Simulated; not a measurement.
Po+, configuration [Xe] 4f14 5d10 6s1 6p4 (not the ground configuration).

Calculated with a radial shooting solver on a logarithmic mesh with Libxc functionals: scalar-relativistic Kohn-Sham, PBE, spin-polarised, spherical densities, point nucleus; open shells are filled with parallel spins first (spin-orbit coupling, left out, can overturn this in heavy ions).

Energy parts (hartree):
total: -22191.9855
kinetic: 25275.5151
electron-nucleus: -55522.6006
Hartree: 8457.6218
exchange-correlation: -402.5218

Orbitals (lengths in bohr, moments of r in powers of bohr; r(90%) holds 90 % of the orbital's charge):
orbital  occ.  eigenvalue (hartree)  r(90%)   <1/r>
1s up       1             -3428.744  0.0285   105.4
1s down     1             -3428.742  0.0285   105.4
2s up       1             -619.1234   0.102   24.76
2s down     1             -619.1222   0.102   24.76
2p up       3             -527.9927  0.0974   21.54
2p down     3             -527.9911  0.0974   21.54
3s up       1             -150.5470   0.247   9.170
3s down     1             -150.5454   0.247   9.170
3p up       3             -124.6124   0.256   8.241
3p down     3             -124.6107   0.256   8.241
3d up       5             -99.01660   0.240   7.718
3d down     5             -99.01508   0.240   7.718
4s up       1             -35.30324   0.530   3.960
4s down     1             -35.30066   0.530   3.960
4p up       3             -26.81070   0.572   3.546
4p down     3             -26.80787   0.572   3.546
4d up       5             -17.24257   0.616   3.193
4d down     5             -17.23933   0.615   3.193
4f up       7              -6.73977   0.677   2.814
4f down     7              -6.73616   0.677   2.814
5s up       1              -6.69538    1.15   1.693
5s down     1              -6.68839    1.15   1.693
5p up       3              -4.27988    1.32   1.454
5p down     3              -4.27169    1.32   1.455
5d up       5              -1.59899    1.75   1.118
5d down     5              -1.57792    1.73   1.128
6s up       1              -0.98552    2.88  0.6420
6s down     0              -0.91152    2.88  0.6473
6p up       3              -0.53314    3.73  0.4948
6p down     1              -0.45917    3.87  0.4849

The highest occupied level is 6p down at -12.495 eV. The configuration is held as typed, so some empty levels lie below it. Spin moment in Bohr magnetons: 3. The density falls to 0.001 e/bohr^3 at r = 4.41 bohr. Summed over all electrons, <r^2> = 64.22 bohr^2, which gives a Langevin (diamagnetic) susceptibility term of -50.9 x 10^-6 cm^3/mol.

The calculation behind this took 0.54 s of wall time on one thread (processor not recorded).
